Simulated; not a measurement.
The numbers below are computed, except where a source is named.
Problem. Pa+, configuration [Rn] 5f2 7s2. Code: a radial shooting solver on a logarithmic mesh with Libxc functionals. Model: non-relativistic Kohn-Sham, PBEsol, spin-polarised, spherical densities, point nucleus; open shells are filled with parallel spins first (spin-orbit coupling, left out, can overturn this in heavy ions); relativity is left out, which matters for an element this heavy. Some entries of the table are withheld. Estimate them.

| orbital | occ. | eigenvalue (Ry) | r(max) (bohr) |
|---|---|---|---|
| 1s down | 1 | -7215.689 | 0.01104 |
| 1s up | 1 | -7215.689 | 0.01104 |
| 2s up | 1 | -1248.625 | 0.05973 |
| 2s down | 1 | -1248.624 | 0.05973 |
| 2p up | 3 | -1207.607 | 0.04623 |
| 2p down | 3 | -1207.607 | 0.04623 |
| 3s up | 1 | -313.5807 | 0.1616 |
| 3s down | 1 | -313.5633 | 0.1616 |
| 3p up | 3 | -293.5594 | 0.1514 |
| 3p down | 3 | -293.5435 | 0.1514 |
| 3d up | 5 | -256.1266 | 0.1181 |
| 3d down | 5 | -256.1149 | 0.1181 |
| 4s up | 1 | -78.75923 | 0.3531 |
| 4s down | 1 | -78.75166 | 0.3531 |
| 4p up | 3 | -69.56991 | 0.3499 |
| 4p down | 3 | -69.56189 | 0.3499 |
| 4d up | 5 | -52.44672 | 0.3376 |
| 4d down | 5 | -52.43727 | 0.3376 |
| 4f up | 7 | -28.77377 | 0.2874 |
| 4f down | 7 | -28.75935 | 0.2874 |
| 5s up | 1 | -17.54073 | 0.7305 |
| 5s down | 1 | -17.47335 | 0.7300 |
| 5p up | 3 | -14.03011 | 0.7543 |
| 5p down | 3 | -13.95757 | 0.7537 |
| 5d up | 5 | -7.92977 | 0.8154 |
| 5d down | 5 | -7.84657 | 0.8142 |
| 6s up | 1 | -3.16251 | 1.567 |
| 6s down | 1 | -3.09365 | 1.572 |
| 6p up | 3 | -2.17188 | 1.715 |
| 6p down | 3 | -2.11593 | 1.724 |
| 5f up | 2 | (1) | 1.037 |
| 5f down | 0 | (2) | 1.035 |
| 7s up | 1 | -0.64618 | 3.787 |
| 7s down | 1 | -0.63832 | 3.825 |

Solution. 
(1) 5f up eigenvalue (Ry): -1.23321
(2) 5f down eigenvalue (Ry): -1.14747

Cost: the calculation behind this took 0.26 s of wall time on one thread (processor not recorded).
